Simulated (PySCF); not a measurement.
# Removing the step error of a finite difference

System: HBrF2Si (SMILES F[SiH](F)Br), singlet, at a GFN2-xTB geometry, atoms displaced at random by about 0.08 Å a coordinate. Level: TPSS/6-31G, gradient (PySCF). Sums are taken with unrounded values, so a last digit can differ.

Central differences of the energy along z of atom 3 gave a gradient component of 0.000059 Eh/bohr at step 0.05 and -0.000063 Eh/bohr at step 0.2 (atomic units).

Question: Extrapolate to zero step.

Answer: The leading error of a symmetric difference goes as h², so A(h) = A0 + c h². Then c = (-0.000063 - (0.000059))/(0.2² - 0.05²) = -0.00324 (atomic units) and A0 = 0.000059 - c × 0.05² = 0.000067 Eh/bohr. The analytic value from the same program and level (with grid response) is 0.000066 Eh/bohr: the smaller step missed it by -0.000008, the extrapolation by 0.000000.
